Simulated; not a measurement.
Input (wB97X-V/def2-TZVPD):

Input:
```yaml
crystal:
  periodic: [false, false, false]
  atoms:
    - {symbol: Ge, position_ang: [-0.01667653, -0.02374786, -0.02936325]}
    - {symbol: H, position_ang: [0.55173632, -0.94519677, 1.07018852]}
    - {symbol: H, position_ang: [-1.12441123, 0.88709926, 0.54024778]}
    - {symbol: H, position_ang: [1.10632396, 0.81802910, -0.67081224]}
basis:
  gaussian:
    orbitals: def2-TZVPD
hamiltonian:
  xc: {name: wB97X-V}
total_charge: -1
```

Output:

```
Functional definition: wB97X-V
integrals: 0.03 GiB planned
567 factors; their error is unknown
integrals: 0.06 GiB planned
181 factors; integrals over basis functions are off by at most 1.1e-5 eV
mean field: 0.27 GiB planned
mean field evaluation 1: about -56560.3000 eV, gradient 2.4e1 eV
mean field evaluation 2: about -56560.5520 eV, gradient 2.5e1 eV
mean field evaluation 4: about -56560.9365 eV, gradient 4.1e-1 eV
mean field evaluation 8: about -56561.0942 eV, gradient 1.2e-1 eV
mean field evaluation 16: about -56561.0943 eV, gradient 5.3e-5 eV
mean field -56561.09433179 eV, -2078.5818782066 hartree, gradient 5.3e-5 eV, S^2 0.000000; 0 other end points of the search recorded, 0 dependent functions left out
reference -56561.09433013 eV, -2078.5818781454 hartree; 18, 18 occupied and 63, 63 virtual orbitals, 567 factors
Total energy: -56561.09433013 eV, -2078.5818781454 hartree
```

This state (charge -1, singlet) is run at the relaxed geometry of the species with charge 0 and multiplicity 2.
